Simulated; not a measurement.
Isolated molecules relaxed with PBE0-D4/def2-TZVP; ΔE leaves out vibrations. CCSD(T)/CBS is the MP2 limit (def2-TZVPP, def2-QZVPP) plus CCSD(T) − MP2 in def2-TZVPP, frozen cores. Functionals use def2-TZVPP. For Ga outer-core shells are correlated without core-valence functions, which leaves a few kJ/mol of doubt a bond. Scalar relativity is left out up to krypton.

`[SiH3][O][GaH2]` + `CB1B[SiH2]1` → `[GaH2][B]1B[SiH2]1` + `CO[SiH3]`  (redistribution)

| level | ΔE (kJ/mol) |
| --- | --- |
| PBE0-D4 | 146.7 |
| r2SCAN0-D4 | 154.8 |
| BLYP | 160.9 |
| MP2/def2-QZVPP | 151.9 |

Question: What does CCSD(T)/CBS give? (An estimate is asked.)

Answer: The calculation gave: +148.2 kJ/mol. The listed levels differ from it by -1.5, 6.6, 12.7, 3.7 kJ/mol.

Question: What do rigid-rotor, harmonic-oscillator terms from PBE0-D4/def2-TZVP frequencies (298.15 K, 1 bar) make of the CCSD(T)/CBS value? (Estimate.)

Answer: the program gave: ΔZPE = +6.2 kJ/mol, ΔH = +153.8 kJ/mol, ΔS = -8 J/(mol·K), ΔG = +156.1 kJ/mol.

Largest T1 diagnostic among the species: 0.015.

Leaving LDA and LC-ωPBE aside and taking each functional with its dispersion term where it has one, the values, not all of them listed here, spread over 16.2 kJ/mol, from revPBE-D4 to B97M-V. In def2-TZVPP, CCSD(T) changes the Hartree–Fock value by −14.2 kJ/mol (the triples alone add −1.9 kJ/mol) and MP2 changes it by −12.0 kJ/mol.

CCSD(T)/CBS has its own doubt, a few kJ/mol and more with outer-core shells, so smaller differences from it don't rank the levels.

Wall times of runs on species here (8 to 10 atoms): revPBE-D4/def2-TZVPP single point (4 runs), 1.1 to 3.6 s each; LC-wPBE/def2-TZVPP single point (3 runs), 1.6 to 5.5 s each; MP2/def2-QZVPP single point (4 runs), 9.5 to 49 s each; PBE0-D4/def2-TZVP vibrational analysis (4 runs), 48 s to 3.6 min each. They ran on 2 to 4 threads of Arm Neoverse V1 or Arm Neoverse V2 (where recorded). Some hosts were shared, so the times are rough. The program was a development build.
